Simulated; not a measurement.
## What each rung costs, and what it gives

Saddle point of C2H7BClN, closed shell (C₂H₇BClN ([CH3][NH][B]([CH3])[Cl]) → CH₂BCl ([CH2][B][Cl]) + CH₅N ([CH3][NH2]) (still joined by a long B–N bond); bonds formed: N2–H5; bonds broken: C4–H5; bonds weakened to dative contacts: B1–N2), PBE0-D4/def2-TZVP structure:

| atom | x (Å) | y (Å) | z (Å) |
| --- | --- | --- | --- |
| B1 | -0.3832 | 0.9500 | 0.3656 |
| N2 | 0.7493 | -0.0774 | 0.1734 |
| C3 | 0.5142 | -1.4993 | 0.3877 |
| C4 | -1.0482 | 1.1195 | -0.9207 |
| H5 | 0.3896 | 0.6375 | -0.8857 |
| Cl6 | -0.3825 | 1.9708 | 1.8101 |
| H7 | 1.6284 | 0.2350 | 0.5644 |
| H8 | 0.3375 | -1.7237 | 1.4453 |
| H9 | 1.3655 | -2.0855 | 0.0379 |
| H10 | -0.3665 | -1.8039 | -0.1779 |
| H11 | -1.6413 | 1.9885 | -1.1822 |
| H12 | -1.1627 | 0.2886 | -1.6178 |

Barriers are electronic and count from the start structure reached by relaxing down the imaginary mode.

Computed with an electronic-structure code (basis: as named in each row); correlated methods freeze the cores. B3LYP uses VWN-RPA correlation. Extrapolation: Hartree–Fock as exp(−7.88 √X), correlation as X^−2.97.

Times are rough, for one single point on 8 threads of a shared host (Intel Xeon 6975P-C).

The estimate by CCSD(T) at an estimated basis limit (MP2 extrapolated from triple and quadruple zeta, plus CCSD(T) − MP2 in triple zeta) is 331.8 kJ/mol.

```csv
method,basis,time (s),barrier (kJ/mol),method less estimate
HF,STO-3G,under 1,535.5,203.7
PBE-D4,STO-3G,under 1,387.1,55.4
SPW92,def2-SVP,under 1,283.3,-48.5
B3LYP-D4,6-31G,under 1,351.4,19.7
PBE-D4,def2-SVP,under 1,298.3,-33.5
PBE0-D4,def2-SVP,under 1,319.6,-12.2
SPW92,def2-TZVPP,under 1,285.9,-45.9
BLYP-D4,def2-TZVPP,under 1,314.0,-17.8
PBE-D4,def2-TZVPP,under 1,300.1,-31.7
B3LYP-D4,def2-TZVPP,1,329.1,-2.6
BHLYP-D4,def2-TZVPP,1,353.1,21.4
PBE0-D4,def2-TZVPP,1,319.6,-12.2
CAM-B3LYP-D4,def2-TZVPP,1,336.7,4.9
wB97M-V,def2-SVP,1,327.0,-4.7
r2SCAN0-D4,def2-TZVPP,1,329.7,-2.1
CCSD(T),def2-SVP,2,338.5,6.8
r2SCAN-D4,def2-TZVPP,2,317.1,-14.6
B2PLYP,def2-TZVPP,2,332.4,0.6
PBE-QIDH,def2-TZVPP,2,331.9,0.2
wB97X-V,def2-TZVPP,2,336.3,4.6
RPA on PBE,def2-TZVPP,2,328.1,-3.6
wB97M-V,def2-TZVPP,2,329.5,-2.2
B97M-V,def2-TZVPP,2,331.2,-0.6
MP2,def2-QZVPP,11,325.1,-6.6
CCSD(T),def2-TZVPP,26,332.5,0.7
```

All methods are single points on the PBE0-D4 structures.

No T1 diagnostic of these runs exceeds 0.012.

Labels in which every atom is bracketed show which atoms are joined, not bond orders.
